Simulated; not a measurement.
These are the eigenvalues of the occupied orbitals of an atom or ion with whole-number occupations (hartree). Calculated with a radial shooting solver on a logarithmic mesh with Libxc functionals: scalar-relativistic Kohn-Sham, PBEsol, spin-polarised, spherical densities, finite nucleus; Fermi nuclear charge, rms radius of each element as measured or else 0.836 A^(1/3) + 0.57 fm.

orbital  eigenvalue
1s down   -5450.203
1s up     -5450.202
2s up     -1120.554
2s down   -1120.532
2p up     -912.3071
2p down   -912.2856
3s up     -347.8448
3s down   -347.3906
3p up     -291.0445
3p down   -290.5444
3d up     -249.0450
3d down   -248.6504
4s up     -144.1613
4s down   -143.5166
4p up     -124.6525
4p down   -124.0686
4d up     -108.2567
4d down   -107.6754
4f up     -93.03882

Which element is it, and in what charge state? The configuration may be excited. Open shells, if any, are filled with parallel spins first.

Answer. Z = 101, mendelevium, charge +48: Md48+ in [Kr] 4d10 4f7. The list shows which subshells hold electrons but not how many an open one holds; the 1s level, -5450.2 hartree, gives Z - s = 104.4 by -(Z - s)^2/2, which with screening and relativity narrows Z to a few neighbours, and the depths of the outer levels then fix element, charge and occupations together.

Run time: the calculation behind this took 0.2 s (wall time) on one thread (processor not recorded).
